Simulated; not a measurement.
Isolated molecules relaxed with PBE0-D4/def2-TZVP; ΔE leaves out vibrations. CBS: MP2 limit from def2 TZ/QZ plus the TZ coupled-cluster correction, frozen cores. Functionals use def2-TZVPP. For Ge outer-core shells are correlated without core-valence functions, which leaves a few kJ/mol of doubt a bond. Scalar relativity is left out up to krypton. One conformer a species, not always the lowest.

Consider the substitution at a C–C bond: `C[CH2][Al]([OH])[OH]` + `C[O][GeH]([OH])[F]` → `C[O][GeH]([F])[O]C` + `[CH3][Al]([OH])[OH]`.

```tsv
level	ΔE (kJ/mol)	difference from CCSD(T)/CBS
PBE-D4	38.8	-1.5
r2SCAN-D4	36.8	-3.5
ωB97M-V	38.3	-2.0
B2PLYP	36.1	-4.2
SCS-MP2/def2-TZVPP	38.7	-1.6
CCSD/def2-TZVPP	38.0	-2.3
CCSD(T)/def2-TZVPP	38.4	-1.9
MP2/def2-QZVPP	43.8	3.5
MP2/CBS(def2)	44.7	4.4
CCSD/CBS(def2)	40.0	-0.3
CCSD(T)/CBS	40.3	0
```

Largest T1 diagnostic among the species: 0.012.

In def2-TZVPP, CCSD(T) changes the Hartree–Fock value by +8.2 kJ/mol (the triples alone add +0.3 kJ/mol) and MP2 changes it by +12.6 kJ/mol.

CCSD(T)/CBS has its own doubt, a few kJ/mol and more with outer-core shells, so smaller differences from it don't rank the levels.

Wall-clock times of runs on species here: PBE0-D4/def2-TZVP vibrational analysis (2 runs), 60 s to 2.7 min each. They ran on 4 threads of Arm Neoverse V1. Shared hosts; development build.
